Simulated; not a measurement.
Task: These are the eigenvalues of the occupied orbitals of an atom or ion with whole-number occupations (hartree). Calculated with a radial shooting solver on a logarithmic mesh with Libxc functionals: scalar-relativistic Kohn-Sham, SCAN, spin-polarised, spherical densities, finite nucleus; meta-GGA in the generalised Kohn-Sham scheme; Fermi nuclear charge, rms radius of each element as measured or else 0.836 A^(1/3) + 0.57 fm.

1s up: -3626.211
1s down: -3626.210
2s up: -661.8295
2s down: -661.8290
2p up: -561.2795
2p down: -561.2788
3s up: -163.1136
3s down: -163.1130
3p up: -134.5407
3p down: -134.5400
3d up: -107.0545
3d down: -107.0537
4s up: -39.42454
4s down: -39.42370
4p up: -30.02955
4p down: -30.02882
4d up: -19.65306
4d down: -19.65200
4f up: -8.38818
4f down: -8.38663
5s up: -7.87450
5s down: -7.87382
5p down: -5.13886
5p up: -5.13843
5d up: -2.07865
5d down: -2.07568
6s up: -1.16903
6s down: -1.13308
6p up: -0.61467
6p down: -0.57973

Which element is it, and in what charge state? The configuration may be excited. Open shells, if any, are filled with parallel spins first.

Result: Z = 86, radon, charge +1: Rn+ in [Hg] 6p5. The list shows which subshells hold electrons but not how many an open one holds; the 1s level, -3626.2 hartree, gives Z - s = 85.2 by -(Z - s)^2/2, which with screening and relativity narrows Z to a few neighbours, and the depths of the outer levels then fix element, charge and occupations together.

Run time: the run behind this took 0.52 s of wall time on one thread of Intel Xeon Platinum 8488C. The host was shared, so the time is rough.
